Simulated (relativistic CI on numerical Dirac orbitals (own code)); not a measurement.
# Sensitivity of the levels of Rn2+ to α and to the nuclear radius

Computed by Dirac-Coulomb-Breit CI, separate exchange-only KLI orbitals for each configuration, valence Slater integrals scaled by 0.85, P86 correlation energy added to each configuration, derivatives by finite differences, QED left out (own radial code, finite nucleus).

CI space (outside the closed core [Xe] 4f14 5d10): 6s2 6p4, 6s2 6p3 6d, 6s 6p5, 6s2 6p3 6f, 6s2 6p3 7s, 6p6, 6s2 6p3 7p. The list is cut by size and lacks configurations that can hold low levels.

With x = (α/α₀)² − 1 an excitation energy changes as ω = ω₀ + qx; K = 2q/ω₀ is the relative enhancement. Terms are leading LS components, so labels can repeat. The field-shift factor is F = δν/δ⟨r²⟩ for the transition from the lowest level.

Lowest level 6s2 6p4 3P_2.

| Level | ω₀ (cm⁻¹) | q (cm⁻¹) | F (GHz/fm²) |
| --- | --- | --- | --- |
| 6s2 6p4 1S_0 | 10056.5 | 2698 | -3.19 |
| 6s2 6p4 3P_1 | 32376.2 | 48780 | -16 |
| 6s2 6p4 1D_2 | 39200.0 | 47750 | -15.3 |
| 6s2 6p4 3P_0 | 76488.0 | 98070 | -35.8 |
| 6s2 6p3 7s 5S°_2 | 104373.0 | -19110 | 63.6 |
| 6s2 6p3 6d 3D°_2 | 105561.3 | -1444 | 18.2 |
| 6s2 6p3 7s 3S°_1 | 105787.7 | -12030 | 42.2 |
| 6s2 6p3 6d 5D°_3 | 106937.4 | 1568 | 16.5 |
| 6s2 6p3 6d 5D°_1 | 107892.1 | -4366 | 30.1 |
| 6s2 6p3 6d 5D°_0 | 107921.3 | 2715 | 15.6 |
| 6s2 6p3 6d 5D°_4 | 108309.4 | 1772 | 17.3 |
| 6s2 6p3 6d 3P°_2 | 109422.2 | 8346 | -5.89 |
| 6s2 6p3 6d 3D°_3 | 121527.9 | 2932 | 17.2 |
| 6s2 6p3 6d 3D°_1 | 123380.8 | 8055 | 6.87 |
| 6s 6p5 3P°_2 | 128973.0 | 61130 | -97.9 |
| 6s2 6p3 7p 5P_1 | 129756.7 | -16830 | 29.4 |
| 6s2 6p3 7p 5P_2 | 130288.9 | -16370 | 29.2 |
| 6s2 6p3 6d 3D°_1 | 133077.4 | 52810 | -35.8 |
| 6s2 6p3 7s 5S°_2 | 134646.5 | 24390 | 55.3 |
| 6s2 6p3 7p 5P_3 | 136123.9 | -8491 | 26.4 |
| 6s2 6p3 7p 3P_1 | 136561.0 | -8996 | 26.6 |
| 6s2 6p3 6d 1S°_0 | 136780.1 | 45940 | -3.49 |
| 6s2 6p3 7s 3D°_1 | 137124.3 | 28170 | 43.1 |

For a near-neutral ion this model can misplace configurations by up to about 10,000 cm⁻¹ (more where the count of f electrons changes) and terms by 10 to 25 % of their spread. Rates follow the energies as ν³ (E1, M1) or ν⁵ (E2), so they and the lifetimes can be off by large factors. The fine structure of a lone outer electron comes out too small, for d and f at times inverted, and misplaced configurations move strength between like terms.

**Question.** Which transition from the lowest level has the largest |K|?

**Answer.** 6s2 6p4 3P_1 at 32376.2 cm⁻¹, K = 3.01.
